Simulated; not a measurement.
# Nudged elastic band run: GaH$_{3}$OSi

Input file:

```yaml
crystal:
  periodic: [false, false, false]
  atoms:
    - { symbol: O, position_ang: [0.911265, -0.744456, 0.006093] }
    - { symbol: Si, position_ang: [-0.269195, 0.057659, -0.879141] }
    - { symbol: Ga, position_ang: [0.013138, 0.233264, 1.374259] }
    - { symbol: H, position_ang: [-1.332936, -0.774099, -1.518997] }
    - { symbol: H, position_ang: [0.188268, 1.091672, -1.856066] }
    - { symbol: H, position_ang: [0.531559, 0.07196, 2.827652] }
magnetization:
  spin_polarized: true
basis:
  gaussian: { orbitals: def2-SVP }
hamiltonian:
  xc: r2scan
neb:
  order_check: false
  images: 5
  f_tol: 0.05
  max_iterations: 49
  final_atoms:
    - { symbol: O, position_ang: [0.06853528, -0.85951326, -0.47138442] }
    - { symbol: Si, position_ang: [-0.65448076, 0.71542861, -1.17811901] }
    - { symbol: Ga, position_ang: [0.02014047, 0.59942389, 1.08416505] }
    - { symbol: H, position_ang: [-0.5949412, -1.56135078, -0.4007407] }
    - { symbol: H, position_ang: [0.74593024, 1.29172734, -1.42656881] }
    - { symbol: H, position_ang: [0.45691497, -0.2497158, 2.34644789] }
  initial_path:
    images:
      - { positions_ang: [[0.911265, -0.744456, 0.006093], [-0.269195, 0.057659, -0.879141], [0.013138, 0.233264, 1.374259], [-1.332936, -0.774099, -1.518997], [0.188268, 1.091672, -1.856066], [0.531559, 0.07196, 2.827652]] }
      - { positions_ang: [[0.7585245, -0.81853283, 0.02115801], [-0.29178416, 0.06519666, -0.96279842], [0.02169706, 0.2776009, 1.3780407], [-1.12534528, -0.82608094, -1.1650477], [0.24409832, 1.18509526, -1.6452549], [0.43490856, 0.05272095, 2.32770231]] }
      - { positions_ang: [[0.605784, -0.89260967, 0.03622302], [-0.31437332, 0.07273432, -1.04645584], [0.03025612, 0.32193779, 1.3818224], [-0.91775455, -0.87806288, -0.8110984], [0.29992864, 1.27851853, -1.4344438], [0.33825812, 0.0334819, 1.82775262]] }
      - { positions_ang: [[0.45304351, -0.9666865, 0.05128802], [-0.33696248, 0.08027198, -1.13011326], [0.03881518, 0.36627469, 1.3856041], [-0.71016383, -0.93004481, -0.4571491], [0.35575895, 1.37194179, -1.2236327], [0.24160767, 0.01424286, 1.32780293]] }
      - { positions_ang: [[0.3248741, -0.93096209, -0.12293612], [-0.44280191, 0.29199085, -1.14611517], [0.03259028, 0.44399109, 1.28512441], [-0.67175629, -1.14048014, -0.4383463], [0.48581605, 1.34520364, -1.29127807], [0.31337677, -0.07374336, 1.66735125]] }
      - { positions_ang: [[0.19670469, -0.89523767, -0.29716027], [-0.54864133, 0.50370973, -1.16211709], [0.02636537, 0.52170749, 1.18464473], [-0.63334874, -1.35091546, -0.4195435], [0.61587314, 1.31846549, -1.35892344], [0.38514587, -0.16172958, 2.00689957]] }
      - { positions_ang: [[0.06853528, -0.85951326, -0.47138442], [-0.65448076, 0.71542861, -1.17811901], [0.02014047, 0.59942389, 1.08416505], [-0.5949412, -1.56135078, -0.4007407], [0.74593024, 1.29172734, -1.42656881], [0.45691497, -0.2497158, 2.34644789]] }
```

Run as:

```bash
$ dft run input.yaml --threads 2 --pin off --max-ram 3072MiB --backend cpu --events-out ev --progress --plain --runs-dir out
```

Output, in part (warnings, iteration lines, the closing report on the highest movable image, with atoms numbered from 0):

```
NEB end point (image 0): max|allowed force component| = 1.073e-2 eV/Å (the criterion of neb.relax_end_points is 1.000e-2)
NEB end point (image 6): max|allowed force component| = 1.389e-2 eV/Å (the criterion of neb.relax_end_points is 1.000e-2)
NEB iter   1: max|band force component| = 6.830e2 eV/Å  barrier→ = 131.7582 eV  barrier← = 131.0292 eV  Δτ_max = 0.2000 Å  (340 SCF iters)
NEB iter   2: max|band force component| = 1.180e2 eV/Å  barrier→ = 38.8450 eV  barrier← = 38.1160 eV  Δτ_max = 0.1922 Å  (213 SCF iters)
NEB iter   3: max|band force component| = 8.523e1 eV/Å  barrier→ = 28.8292 eV  barrier← = 28.1002 eV  Δτ_max = 0.1798 Å  (197 SCF iters)
NEB iter   4: max|band force component| = 4.402e1 eV/Å  barrier→ = 15.3065 eV  barrier← = 14.5775 eV  Δτ_max = 0.1873 Å  (200 SCF iters)
NEB iter   5: max|band force component| = 2.352e1 eV/Å  barrier→ = 8.9920 eV  barrier← = 8.2630 eV  Δτ_max = 0.1921 Å  (195 SCF iters)
NEB iter   6: max|band force component| = 1.315e1 eV/Å  barrier→ = 5.8620 eV  barrier← = 5.1331 eV  Δτ_max = 0.1952 Å  (196 SCF iters)
NEB iter   7: max|band force component| = 8.156e0 eV/Å  barrier→ = 4.6162 eV  barrier← = 3.8872 eV  Δτ_max = 0.1898 Å  (199 SCF iters)
NEB iter   8: max|band force component| = 4.731e0 eV/Å  barrier→ = 4.3235 eV  barrier← = 3.5945 eV  Δτ_max = 0.0996 Å  (203 SCF iters)
NEB iter   9: max|band force component| = 2.725e0 eV/Å  barrier→ = 3.4605 eV  barrier← = 2.7315 eV  Δτ_max = 0.0960 Å  (191 SCF iters)
NEB iter  10: max|band force component| = 1.515e0 eV/Å  barrier→ = 3.1129 eV  barrier← = 2.3839 eV  Δτ_max = 0.1961 Å  (190 SCF iters)
NEB iter  11: max|band force component| = 9.632e-1 eV/Å  barrier→ = 2.7312 eV  barrier← = 2.0022 eV  Δτ_max = 0.1920 Å  (194 SCF iters)
NEB iter  12: max|band force component| = 5.144e-1 eV/Å  barrier→ = 2.7060 eV  barrier← = 1.9770 eV  Δτ_max = 0.1891 Å  (191 SCF iters)
NEB iter  13: max|band force component| = 9.367e-1 eV/Å  barrier→ = 2.7504 eV  barrier← = 2.0214 eV  Δτ_max = 0.0681 Å  (199 SCF iters)
NEB iter  14: max|band force component| = 3.610e-1 eV/Å  barrier→ = 2.7309 eV  barrier← = 2.0019 eV  CI = image 3  Δτ_max = 0.0651 Å  (184 SCF iters)
NEB iter  15: max|band force component| = 1.741e-1 eV/Å  barrier→ = 2.7138 eV  barrier← = 1.9848 eV  CI = image 3  Δτ_max = 0.0569 Å  (182 SCF iters)
NEB iter  16: max|band force component| = 2.787e-1 eV/Å  barrier→ = 2.7058 eV  barrier← = 1.9768 eV  CI = image 3  Δτ_max = 0.0287 Å  (180 SCF iters)
NEB iter  17: max|band force component| = 1.105e-1 eV/Å  barrier→ = 2.7018 eV  barrier← = 1.9729 eV  CI = image 3  Δτ_max = 0.0218 Å  (183 SCF iters)
NEB iter  18: max|band force component| = 5.660e-2 eV/Å  barrier→ = 2.7009 eV  barrier← = 1.9719 eV  CI = image 3  Δτ_max = 0.0069 Å  (179 SCF iters)
NEB iter  19: max|band force component| = 2.392e-2 eV/Å  barrier→ = 2.7008 eV  barrier← = 1.9718 eV  CI = image 3  Δτ_max = 0.0000 Å  (394 SCF iters)
Total energy: -62335.96275015 eV, -2290.8043782350 hartree
Atom 0 at     0.311563    -1.087803    -0.112780 Å, force     0.004529    -0.003078    -0.002555 eV/Å
Atom 1 at    -0.684630     0.530363    -0.944470 Å, force    -0.001038     0.015452    -0.003239 eV/Å
Atom 2 at     0.100453     0.192282     1.195508 Å, force     0.003000     0.000141     0.010600 eV/Å
Atom 3 at    -0.844589    -1.012460    -0.969218 Å, force    -0.006986    -0.015005    -0.005612 eV/Å
Atom 4 at     0.347986     1.264995    -1.768698 Å, force     0.000721     0.000201    -0.002359 eV/Å
Atom 5 at     0.811315     0.048622     2.553457 Å, force    -0.000227     0.002288     0.003165 eV/Å
Dipole moment:    -0.063820     0.280201     0.299398 e Å
```

The forces met the threshold. Neighbouring images differ by up to 1.3 eV, so the band resolves the path poorly. A vibrational analysis at the climbing image gives one clearly imaginary mode, 1493i cm⁻¹: a first-order saddle point. The orbitals were unrestricted but ended closed-shell.

Final band (atoms are numbered from 1 in the order of the input):

```json
{"image": "0", "path coordinate (Å)": "0.00", "energy (kJ/mol)": "0.0", "Si2–H4 (Å)": "1.49", "O1–H4 (Å)": "2.71"}
{"image": "1", "path coordinate (Å)": "0.44", "energy (kJ/mol)": "41.6", "Si2–H4 (Å)": "1.47", "O1–H4 (Å)": "2.32"}
{"image": "2", "path coordinate (Å)": "0.88", "energy (kJ/mol)": "167.4", "Si2–H4 (Å)": "1.46", "O1–H4 (Å)": "1.89"}
{"image": "3", "path coordinate (Å)": "1.32", "energy (kJ/mol)": "260.6", "Si2–H4 (Å)": "1.55", "O1–H4 (Å)": "1.44"}
{"image": "4", "path coordinate (Å)": "1.78", "energy (kJ/mol)": "153.1", "Si2–H4 (Å)": "1.91", "O1–H4 (Å)": "1.00"}
{"image": "5", "path coordinate (Å)": "2.24", "energy (kJ/mol)": "87.3", "Si2–H4 (Å)": "2.26", "O1–H4 (Å)": "0.96"}
{"image": "6", "path coordinate (Å)": "2.70", "energy (kJ/mol)": "70.3", "Si2–H4 (Å)": "2.41", "O1–H4 (Å)": "0.97"}
```

Run time: 12 min on 2 threads of Arm Neoverse N1 (shared host), peak memory 0.22 GiB.
